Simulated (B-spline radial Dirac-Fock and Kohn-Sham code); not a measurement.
# Characteristic X-ray lines: No⁵⁰⁺

System: No⁵⁰⁺, 1s2 2s2 2p6 3s2 3p6 3d10 4s2 4p6 4d10 4f6.

Level of theory: relaxed Dirac-Fock hole states (ΔSCF) with Breit and QED corrections and a finite nucleus; a radial B-spline solver. A line energy is the difference of two single-hole energies; the list is a selection of electric-dipole transitions between resolved j subshells. Correlation energy is missing from these numbers.

```
        line  energy (eV)  wavelength (Å)
 Kβ2' (K-N3)     148029.3        0.083757
Kβ2'' (K-N2)     147557.6        0.084024
  Kβ1 (K-M3)     143568.3        0.086359
  Kβ3 (K-M2)     142021.6        0.087300
  Kα1 (K-L3)     127367.3        0.097344
  Kα2 (K-L2)     120957.9         0.10250
 Lγ3 (L1-N3)      28043.2         0.44212
 Lγ2 (L1-N2)      27571.5         0.44968
 Lγ1 (L2-N4)      27388.2         0.45269
 Lγ5 (L2-N1)      26394.8         0.46973
 Lβ3 (L1-M3)      23582.1         0.52575
 Lβ1 (L2-M4)      23275.5         0.53268
```

Values without a named source are computed, but for edge energies of neutral atoms, which are taken from tables.
